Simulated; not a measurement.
Consider the isomerisation: `CC1(Br)CO1` → `C/C(O)=C/Br`.

Gas-phase electronic energies from the program, PBE0-D4/def2-TZVP geometries. CCSD(T)/CBS is the MP2 limit (def2-TZVPP, def2-QZVPP) plus CCSD(T) − MP2 in def2-TZVPP, frozen cores. DFT in def2-TZVPP. For Br outer-core shells are correlated without core-valence functions, which leaves a few kJ/mol of doubt a bond. Scalar relativity is left out up to krypton. Each species was taken in one conformer, which may not be the lowest.

```csv
level,ΔE (kJ/mol)
LDA (SPW92),-72.0
B97M-V,-68.1
r2SCANh,-69.4
CAM-B3LYP,-76.5
```

Task: What does CCSD(T)/CBS give? (Best estimate.)

Result: the program gave: -74.1 kJ/mol. The listed levels differ from it by 2.1, 6.0, 4.7, -2.4 kJ/mol.

Largest T1 diagnostic among the species: 0.011.

In def2-TZVPP, CCSD(T) changes the Hartree–Fock value by +10.7 kJ/mol (the triples alone add +0.2 kJ/mol) and MP2 changes it by +15.3 kJ/mol. Leaving LDA and LC-ωPBE aside and taking each functional with its dispersion term where it has one, the values, not all of them listed here, spread over 19.3 kJ/mol, from BHLYP-D4 to ωB97X-V. LDA lies −3.6 kJ/mol from PBE without D4. At CCSD(T), def2-SVP lies +6.6 kJ/mol from the extrapolated value and def2-TZVPP +2.3 kJ/mol.

CCSD(T)/CBS has its own doubt, a few kJ/mol and more with outer-core shells, so smaller differences from it don't rank the levels.

Wall times of runs on species here (10 atoms): LC-wPBE/def2-TZVPP single point (2 runs), 2.3 to 2.7 s each; wB97X-V/def2-TZVPP single point (2 runs), 6 to 8.5 s each; MP2/def2-QZVPP single point (2 runs), 20 to 29 s each; CCSD(T)/def2-TZVPP single point (2 runs), 2.6 to 4.5 min each. They ran on 4 threads of AMD EPYC 7B13 or Arm Neoverse V1. The hosts were shared, so the times are rough. The program was a development build.
